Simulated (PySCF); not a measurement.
Cost against size for one kind of job: GIAO PBE0/pcSseg-1 NMR shielding, non-relativistic, gas phase (PySCF 2.14.0, density-fitted response routines); work: shieldings, charges and field gradients. Hardware: an Arm Neoverse N1 with one thread, no GPU (shared host). Other jobs ran on the host; a repeat could differ by tens of per cent or more. Peak memory is the resident size of the whole Python process, interpreter and libraries included.

```json
{"species (SMILES)": "C[N](C)[Al]([CH3])[CH3]", "atoms": "18", "electrons": "56", "basis functions": "169", "SCF cycles": "12", "wall time": "41 s", "peak memory": "0.76 GiB"}
{"species (SMILES)": "BC(C)(C)CC=C", "atoms": "20", "electrons": "54", "basis functions": "184", "SCF cycles": "14", "wall time": "53 s", "peak memory": "0.86 GiB"}
{"species (SMILES)": "OB(O)[SiH2][SiH2][GeH3]", "atoms": "15", "electrons": "90", "basis functions": "185", "SCF cycles": "11", "wall time": "52 s", "peak memory": "0.88 GiB"}
{"species (SMILES)": "OB(O)[Si@H]([SiH3])[GeH3]", "atoms": "15", "electrons": "90", "basis functions": "185", "SCF cycles": "11", "wall time": "51 s", "peak memory": "0.94 GiB"}
{"species (SMILES)": "[H]/N=C\\C(=C)/C=N/[SiH2]P", "atoms": "17", "electrons": "76", "basis functions": "195", "SCF cycles": "14", "wall time": "68 s", "peak memory": "0.99 GiB"}
{"species (SMILES)": "C=C(C)[Si](C)(C)C=O", "atoms": "20", "electrons": "70", "basis functions": "203", "SCF cycles": "14", "wall time": "70 s", "peak memory": "0.91 GiB"}
{"species (SMILES)": "BN(CBF)CB(C)C", "atoms": "22", "electrons": "68", "basis functions": "218", "SCF cycles": "14", "wall time": "?", "peak memory": "?"}
{"species (SMILES)": "C[Si@@H](O)[Si@](F)([SiH3])O[SiH3]", "atoms": "19", "electrons": "98", "basis functions": "219", "SCF cycles": "13", "wall time": "?", "peak memory": "?"}
{"species (SMILES)": "CC/C(=C/[SiH2]CF)OC", "atoms": "22", "electrons": "80", "basis functions": "225", "SCF cycles": "14", "wall time": "89 s", "peak memory": "1.1 GiB"}
{"species (SMILES)": "C=C([Se]C)[Si@@H](Cl)[SiH2][SiH3]", "atoms": "19", "electrons": "122", "basis functions": "243", "SCF cycles": "12", "wall time": "2.1 min", "peak memory": "1.1 GiB"}
```

Question: Estimate the withheld figures.

Answer: `BN(CBF)CB(C)C`: 80 s, 0.95 GiB; `C[Si@@H](O)[Si@](F)([SiH3])O[SiH3]`: 83 s, 0.93 GiB.

Question: Which species took longest, and how many times the shortest run?

Answer: `C=C([Se]C)[Si@@H](Cl)[SiH2][SiH3]`, at 2.1 min: about 3.1 times the shortest (41 s).
